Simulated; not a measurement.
`CB(C)[SiH2]F` + H₂S → `CB(C)S` + `F[SiH3]` at 298.15 K and 1 bar (cleavage of the B–Si bond).

Computed with an electronic-structure code on PBE0-D4/def2-TZVP structures; ΔE is electronic, products minus reactants. CCSD(T)/CBS adds triple-zeta CCSD(T) − MP2 to the extrapolated MP2 energy (def2 sets, frozen cores). This one scheme is used for every species. Each species was taken in one conformer, which may not be the lowest.

```tsv
species	CCSD(T)/CBS energy (Eh)	H − E (kJ/mol)	S (J/(mol·K))
`CB(C)[SiH2]F`	-494.64628	276.8	371.0
H₂S	-398.97279	49.9	205.7
`CB(C)S`	-502.93918	248.5	328.9
`F[SiH3]`	-390.72345	82.6	238.5
```

H − E and S are ideal-gas, rigid-rotor, harmonic terms from PBE0-D4/def2-TZVP, for one conformer and one mirror image of each species. 1 Eh = 2625.50 kJ/mol, R = 8.31446 J/(mol·K).

**Question.** By hand: ΔE, ΔH, ΔS and ΔG.

**Answer.** ΔE = (-502.93918) + (-390.72345) − (-494.64628) − (-398.97279) = -0.04356 Eh = -114.4 kJ/mol. Δ(H − E) = 248.5 + 82.6 − 276.8 − 49.9 = 4.4, so ΔH = -110.0 kJ/mol. ΔS = 328.9 + 238.5 − 371.0 − 205.7 = -9.3 J/(mol·K). ΔG = -110.0 − 298.15 × (-9.3)/1000 = -107.2 kJ/mol.

**Question.** By hand: the equilibrium constant, and the temperature at which ΔG would vanish if ΔH and ΔS stayed fixed.

**Answer.** log₁₀ K = −ΔG/(RT ln 10) = 18.8. ΔG = 0 at ΔH/ΔS = 11828 K, far beyond where these terms or the molecules hold.

The number of gas molecules stays the same, so ΔS is small and ΔH decides. A doubt of 5 kJ/mol in ΔE shifts log₁₀ K by 0.9 here. Other conformers and mirror images would add mixing entropy, several J/(mol·K) or more a flexible species. Modes under 60 cm⁻¹, often nearly free rotors, make the harmonic entropy too high. These are equilibria of isolated gas molecules and say nothing of rates. Largest T1 diagnostic: 0.012 (customary marks: 0.02 for closed shells, 0.045 for open ones).

Wall-clock times of runs on species here (3 to 13 atoms): PBE0-D4/def2-TZVP relaxation (4 runs), 0.6 to 45 s each; PBE0-D4/def2-TZVP vibrational analysis (4 runs), 2.9 s to 2.7 min each. They ran on 2 to 4 threads of Intel Xeon Platinum 8488C (where recorded). Some hosts were shared with other jobs. The program was a development build.
